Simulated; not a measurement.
Gas-phase electronic energies from the program, PBE0-D4/def2-TZVP geometries. CBS: MP2 limit from def2 TZ/QZ plus the TZ coupled-cluster correction, frozen cores. This one scheme is used for every species. DFT in def2-TZVPP. Scalar relativity is left out up to krypton. Each species was taken in one conformer, which may not be the lowest.

Reaction (formal exchange of groups at a B–Cl bond): `Cl[BH][ZnH]` + `C[SiH3]` → `C[SiH2][BH][ZnH]` + HCl

```csv
level,ΔE (eV)
r2SCAN-D4,1.16
ωB97X-V,1.17
PBE,1.14
MP2/def2-TZVPP,1.23
```

Question: What does CCSD(T)/CBS give? (An estimate is asked.)

Answer: Computed: +1.15 eV. The listed levels differ from it by 0.01, 0.02, -0.01, 0.08 eV.

Largest T1 diagnostic among the species: 0.015.

The D4 term adds −0.05 eV with B3LYP and −0.03 eV with PBE0; it sums over pairs of atoms, weighted by their polarisabilities, and B3LYP, whose exchange is more repulsive, gets the larger term. In def2-TZVPP, CCSD(T) changes the Hartree–Fock value by −0.13 eV (the triples alone add +0.00 eV) and MP2 changes it by −0.04 eV.

B3LYP here is the variant with VWN-RPA as its local correlation; programs differ in this.

CCSD(T)/CBS has its own doubt, a few kJ/mol, so smaller differences from it don't rank the levels.

Wall times of runs on species here (2 to 11 atoms): PBE0-D4/def2-TZVPP single point (4 runs), 0.2 to 4 s each; PBE0-D4/def2-TZVP vibrational analysis (3 runs), 1.5 to 56 s each. They ran on 2 to 4 threads of Arm Neoverse V1 or Arm Neoverse V2 (where recorded). Some hosts were shared, so the times are rough. The program was a development build.
